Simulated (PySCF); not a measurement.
F₂GeH₄OSi, SMILES F[SiH](F)[O][GeH3]. Heavy atoms are numbered as in [SiH:1]([F:2])([F:3])[O:4][GeH3:5]. Hydrogens are named by the atom that carries them.

The structure is a stationary point at PBE0-D3(BJ)/def2-SVP. The structure was generated by enumeration, and PubChem lists no compound with its InChIKey, so it may never have been made. Other conformers were not sampled.

Computed with PBE/def2-TZVP in PySCF.

ESP charges are fitted to the potential on shells at 1.4 to 2.0 van der Waals radii. Atomic charges (e), one atom of each kind:

| atom | Mulliken | meta-Löwdin | ESP fit |
|---|---|---|---|
| Si1 (SiH) | 0.69 | 1.41 | 0.71 |
| F2 | -0.28 | -0.48 | -0.26 |
| O4 | -0.38 | -0.77 | -0.38 |
| Ge5 (GeH3) | 0.26 | 0.58 | 0.31 |
| H on Si1 | -0.04 | -0.12 | -0.07 |
| H on Ge5 | 0.01 | -0.05 | -0.02 |
